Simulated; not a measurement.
Values are calculated unless marked as measured or tabulated.
Am XXVIII, configuration [Xe] 4f14 (the NIST ground configuration). Code: a radial shooting solver on a logarithmic mesh with Libxc functionals. Model: scalar-relativistic Kohn-Sham, PBE, spin-unpolarised, spherical densities, finite nucleus; Fermi nuclear charge, rms radius 5.9048 fm.

Normalised radial functions P(r) = r R(r), r in bohr:

r              4f       5p
0.0005297  0.0000   0.0025
0.0006898  0.0000   0.0038
0.000891   0.0000   0.0058
0.00116    0.0000   0.0088
0.001511   0.0000   0.0133
0.001952   0.0000   0.0199
0.002541   0.0000   0.0301
0.003309   0.0000   0.0452
0.004309   0.0000   0.0673
0.005566   0.0001   0.0981
0.007247   0.0001   0.1422
0.009437   0.0004   0.2012
0.01219    0.0010   0.2730
0.01587    0.0024   0.3565
0.02067    0.0061   0.4342
0.0267     0.0145   0.4748
0.03477    0.0341   0.4358
0.04527    0.0769   0.2672
0.05895    0.1640  -0.0438
0.07614    0.3197  -0.4067
0.09915    0.5845  -0.6461
0.1291     0.9622  -0.5012
0.1668     1.3838   0.0671
0.2172     1.7391   0.7462
0.2828     1.8371   0.8758
0.3653     1.5971   0.1635
0.4756     1.0947  -0.9524
0.6193     0.5620  -1.5289
0.8064     0.1986  -1.1963
1.042      0.0453  -0.5364
1.356      0.0052  -0.1232
1.766      0.0003  -0.0126

4f: eigenvalue -1129.8 eV, 0 radial nodes, <r> = 0.326 bohr, 90 % of the charge inside 0.500 bohr. 5p: eigenvalue -861.94 eV, 3 radial nodes at r = 0.0571, 0.163, 0.380 bohr, <r> = 0.648 bohr, 90 % of the charge inside 0.907 bohr.

Time and hardware: the run behind this took 2.8 s of wall time on one thread (processor not recorded).
